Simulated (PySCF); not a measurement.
Job file and geometry (Å, from GFN2-xTB) of an NMR shielding run on `[Cl][Ge@H]([CH3])[GeH2][NH2]`, CH8ClGe2N, GIAO PBE0/pcSseg-1 NMR shielding, non-relativistic, gas phase in PySCF; density fitting, a coarse starting grid and PySCF grid level 2 are the driver's defaults:

```
$ OMP_NUM_THREADS=1 python probes_run.py task.json out

{"job": {"kind": "nmr", "xc": "PBE0", "basis": "pcSseg-1"}, "charge": 0, "multiplicity": 1}
C      2.431383    -0.231405    -0.462416
Ge     0.778702     0.221546     0.542997
Cl     0.777874     2.336578     0.779531
Ge    -1.352991    -0.490851    -0.425042
N     -2.854546     0.246242     0.281115
H      2.564233    -1.307981    -0.512944
H      2.377584     0.158648    -1.475730
H      3.297438     0.204528     0.028091
H      0.953538    -0.286949     1.990240
H     -1.448783    -0.172497    -1.898332
H     -1.569267    -1.977567    -0.276963
H     -3.017244     0.053727     1.261322
H     -2.942311     1.246467     0.150403
```

Task: Write the output of this run.

Result: 
```
coarse grid: 51224 points
cycle   1  E = -4710.5384446264  dE = -1.107e+00  |g| = 1.292e+00  |ddm| = 3.364e+00
cycle   2  E = -4710.3997437300  dE =  1.387e-01  |g| = 1.468e+00  |ddm| = 1.584e+00
cycle   3  E = -4710.6723995398  dE = -2.727e-01  |g| = 2.117e-01  |ddm| = 1.175e+00
cycle   4  E = -4710.6815301259  dE = -9.131e-03  |g| = 7.942e-02  |ddm| = 2.400e-01
cycle   5  E = -4710.6826836136  dE = -1.153e-03  |g| = 1.234e-02  |ddm| = 7.149e-02
cycle   6  E = -4710.6827235418  dE = -3.993e-05  |g| = 2.962e-03  |ddm| = 1.674e-02
cycle   7  E = -4710.6827256522  dE = -2.110e-06  |g| = 8.085e-04  |ddm| = 2.859e-03
final grid: 103000 points
cycle   8  E = -4710.6827306498  dE = -7.475e-09  |g| = 9.658e-04  |ddm| = 1.635e-03
cycle   9  E = -4710.6827305955  dE =  5.426e-08  |g| = 1.224e-03  |ddm| = 1.455e-03
cycle  10  E = -4710.6827307752  dE = -1.797e-07  |g| = 6.930e-05  |ddm| = 7.472e-04
cycle  11  E = -4710.6827307763  dE = -1.008e-09  |g| = 2.129e-05  |ddm| = 8.342e-05
cycle  12  E = -4710.6827307763  dE = -9.459e-11  |g| = 1.873e-06  |ddm| = 1.809e-05
converged SCF energy = -4710.6827307763

GIAO shielding tensors (ppm)
atom      isotropic    diamagn.    paramagn.     s11        s22        s33       span
  0 C      181.090     251.593     -70.503    165.093    183.294    194.883     29.790
  1 Ge    1336.880    2756.781   -1419.901   1193.783   1333.246   1483.610    289.827
  2 Cl    1030.610    1149.904    -119.294    987.793   1030.330   1073.706     85.913
  3 Ge    1452.597    2755.568   -1302.971   1289.805   1439.550   1628.437    338.632
  4 N      272.722     318.849     -46.127    243.074    258.018    317.074     73.999
  5 H       31.393      30.184       1.209     26.027     28.156     39.995     13.968
  6 H       30.842      30.395       0.446     26.121     28.634     37.769     11.648
  7 H       30.675      28.512       2.163     25.445     28.061     38.519     13.074
  8 H       25.926      29.202      -3.276     19.572     21.274     36.932     17.361
  9 H       26.939      28.957      -2.018     19.826     22.992     37.999     18.172
 10 H       26.939      28.893      -1.954     19.613     22.706     38.499     18.886
 11 H       32.040      31.165       0.875     23.863     27.646     44.611     20.748
 12 H       31.661      31.401       0.260     23.268     28.037     43.679     20.411
```

Relativistic effects, spin–orbit coupling among them, are left out; they matter for Ge and for the light atoms bonded to it.

Size and cost of the density-fitted run: 180 basis functions, 52 s wall time on 1 thread of an Arm Neoverse N1, shared host; peak memory 0.79 GiB.
